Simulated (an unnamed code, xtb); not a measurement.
# Isomers of C5H10SSi in order of energy

10 gas-phase structures of C5H10SSi, from a drawn sample of its isomers (lower ones may exist). Each was relaxed with GFN2-xTB; where two conformers were screened, the lower at r2SCAN-D4/def2-SVP is listed:

A. `[SiH3]C[C@@H]1C=CSC1`, a singlet
B. `C=CCC(=C)S[SiH3]`, a singlet
C. `CC#CCS[SiH2]C`, a singlet
D. `CS[SiH]1CC=CC1`, a singlet
E. `S[SiH2]C[C@@H]1[C@H]2C[C@@H]12`, a singlet
F. `CCC#C[SiH2]SC`, a singlet
G. `C/C=C/C=C/S[SiH3]`, a singlet
H. `CC#C[Si@H](C)SC`, a singlet
I. `CS[SiH2][C@@H]1C=CC1`, a singlet
J. `[SiH3]SC12CC(C1)C2`, a singlet

Question: Make a reasoned guess at their ranking by r2SCAN-D4/def2-SVP single-point energy.

Answer: Calculated order at r2SCAN-D4/def2-SVP: D (0.0), H (19.3), G (26.1), A (28.3), F (31.1), I (34.3), C (34.7), B (36.0), E (40.9), J (50.5) kcal/mol. Less than 1 kcal/mol parts I and C, so the order within that pair means little.

Energies above the lowest of each column, in kcal/mol; the last columns are at PBE-D3(BJ)/def2-SVP geometries and were run for some of them only (a dash: not run or not comparable):

| structure | GFN2-xTB | HF/STO-3G | r2SCAN-D4/def2-SVP | PBE-D3(BJ)/def2-SVP | CCSD(T)/def2-SVP + ΔMP2/def2-TZVPP |
| --- | --- | --- | --- | --- | --- |
| D | 0.0 | 0.0 | 0.0 | 0.0 | 0.0 |
| H | 20.2 | 26.8 | 19.3 | 21.4 | 15.4 |
| G | 2.5 | 52.5 | 26.1 | 24.9 | 27.3 |
| A | 4.3 | 20.8 | 28.3 | – | – |
| F | 15.2 | 37.7 | 31.1 | – | – |
| I | 15.6 | 42.8 | 34.3 | – | – |
| C | 16.2 | 43.9 | 34.7 | – | – |
| B | 10.7 | 62.6 | 36.0 | – | – |
| E | 22.2 | 66.1 | 40.9 | – | – |
| J | 9.4 | 46.6 | 50.5 | – | – |

Every level run on D puts it lowest or level with the lowest. Flexible structures stand in one conformer each, not always the lowest. H keeps a small imaginary mode. Frequencies (GFN2-xTB) were run for D, G, H alone. The ΔMP2 step shifts differences by up to 5.4 kcal/mol, which makes them less sure. ΔMP2 is the change of the MP2 energy from the smaller to the larger basis.

Over these structures GFN2-xTB departs from r2SCAN-D4/def2-SVP by 8.1 kcal/mol on average once a common shift is removed. The r2SCAN-D4/def2-SVP energy: about 2.4 s on a shared host (unnamed code, xtb 6.7.1).

Hardware used for the timed runs behind this: 4 threads of Arm Neoverse V1. The machines were shared with other jobs. The unnamed code was a development build.
